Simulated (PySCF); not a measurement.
Compound: C2H9FSi2.
Numbering: `[F:1][CH2:2][CH2:3][SiH2:4][SiH3:5]`

The computed photoelectron lines, unassigned: C 1s: 290.37 (area 1), 293.08 (area 1) eV; F 1s: 692.32 eV; Si 1s: 1845.97 (area 1), 1846.00 (area 1) eV; Si 2p3/2: 106.30 (area 1), 106.31 (area 1) eV.

Computed, not measured: PySCF 2.14.0, delta-SCF UKS SCAN, pcX-2 on the ionised atom, pcseg-1 elsewhere, spin-free X2C. Geometry: GFN2-xTB, one conformer, isolated molecule.

Which carbon gives which C 1s line?

290.37 eV: C3 (sp3 carbon bound to silicon); 293.08 eV: C2 (sp3 C–F carbon). The listed C 1s values span 2.71 eV, from C3 (bonded to C, 2 H and Si) to C2 (bonded to F, C and 2 H). Summing the Pauling electronegativity differences to the bonded atoms, each weighted by its formal bond order, gives -1.35 for the lowest site and +0.73 for the highest.

Bonded neighbours of each site: F1: C; C2: F, C and 2 H; C3: C, 2 H and Si; Si4: C, 2 H and Si; Si5: 3 H and Si.

Give the binding energy of Si 2p3/2 of Si4 in hartree and in kJ/mol.

106.30 eV = 3.9065 Eh = 10256 kJ/mol.

For 2p shells one spin-free hole was relaxed; a mean-field spin–orbit operator and the ground-state splitting of the three 2p orbitals were then diagonalised within the shell. The shell's mean is (2 × 2p3/2 + 2p1/2)/3, and the degeneracies 2j + 1 give areas of 2:1. 2p1/2 minus 2p3/2 (ligand field included): Si 0.62 eV.

The values belong to the conformer `[F:1][CH2:2][CH2:3][SiH2:4][SiH3:5]`: F1–C2–C3–Si4 57°, C2–C3–Si4–Si5 -65°.

The PySCF run behind this (14 atoms in its input) took 59 s on one thread of Arm Neoverse V1, with a peak memory of 0.48 GiB. The host was shared with other jobs.
